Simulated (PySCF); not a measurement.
Predicted microwave data (CAM-B3LYP/def2-SVPD in PySCF (dipole) on a GFN2-xTB geometry, gas phase) for one isomer of C3H8OSSi:

* Rotational constants: A = 2723, B = 1739, C = 1145 MHz
* Dipole components: |μa| = 0.06 D, |μb| = 1.01 D, |μc| = 0.27 D
* Inertial defect: -34.79 u·Å²
* κ: -0.25

**Question.** Which candidate fits, each taken in the one conformer that was computed?
A. `[CH2:1]=[CH:2][Si@H:3]([SH:4])[O:5][CH3:6]` with C1–C2–Si3–S4 -67°, C2–Si3–S4–H -46°, C2–Si3–O5–C6 170°
B. `[CH3:1][C:2](=[S:3])[CH2:4][O:5][SiH3:6]` with C1–C2–C4–O5 1°, C2–C4–O5–Si6 178°

**Answer.** A. It is C=C[Si@H](S)OC, an asymmetric top, point group C1. The candidates at the same level (rigid rotor, commonest isotopes):

```json
{"SMILES": "C=C[Si@H](S)OC", "A (MHz)": "2723", "B (MHz)": "1739", "C (MHz)": "1145", "μa (D)": "0.06", "μb (D)": "1.01", "μc (D)": "0.27", "Δ (u·Å²)": "-34.79", "point group": "C1", "rotor": "asymmetric top"}
{"SMILES": "CC(=S)CO[SiH3]", "A (MHz)": "6690", "B (MHz)": "952.1", "C (MHz)": "850.2", "μa (D)": "2.53", "μb (D)": "0.51", "μc (D)": "0.01", "Δ (u·Å²)": "-11.93", "point group": "–", "rotor": "near-prolate asymmetric top"}
```

`CC(=S)CO[SiH3]` has A 146 % too high. No structure here is proved a minimum.

Time and hardware: of two timed runs behind this (TDDFT CAM-B3LYP/def2-SVPD; inputs of 14 atoms), the shorter took 68 s of wall time and the longer 77 s, on one thread of Arm Neoverse N1 or Intel Xeon at 2.5 GHz. The hosts were shared with other jobs.
